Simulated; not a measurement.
Results of a calculation; reference values are marked as such.
Species: the astatine ion At+. Configuration: [Hg] 6p4. Code: a radial shooting solver on a logarithmic mesh with Libxc functionals. Model: scalar-relativistic Kohn-Sham, SCAN, spin-polarised, spherical densities, finite nucleus; open shells are filled with parallel spins first (spin-orbit coupling, left out, can overturn this in heavy ions); meta-GGA in the generalised Kohn-Sham scheme; Fermi nuclear charge, rms radius 5.5391 fm.

Normalised radial functions P(r) = r R(r), r in bohr:

r	5p up
0.003112	0.0221
0.004217	0.0356
0.00567	0.0562
0.007684	0.0880
0.01041	0.1338
0.01411	0.1948
0.01898	0.2640
0.02572	0.3269
0.03485	0.3431
0.04724	0.2579
0.06402	0.0327
0.08607	-0.2736
0.1167	-0.4802
0.1581	-0.3132
0.2143	0.2423
0.2881	0.6854
0.3904	0.4366
0.5291	-0.4621
0.7171	-1.1819
0.9718	-1.1503
1.307	-0.6456
1.771	-0.2152
2.4	-0.0410
3.252	-0.0040
4.373	-0.0002
5.926	0.0000
8.032	0.0000

5p up: eigenvalue -128.26 eV, 3 radial nodes at r = 0.0662, 0.190, 0.459 bohr, <r> = 0.895 bohr, 90 % of the charge inside 1.28 bohr.

Run time: the calculation behind this took 0.4 s of wall time on one thread (processor not recorded).
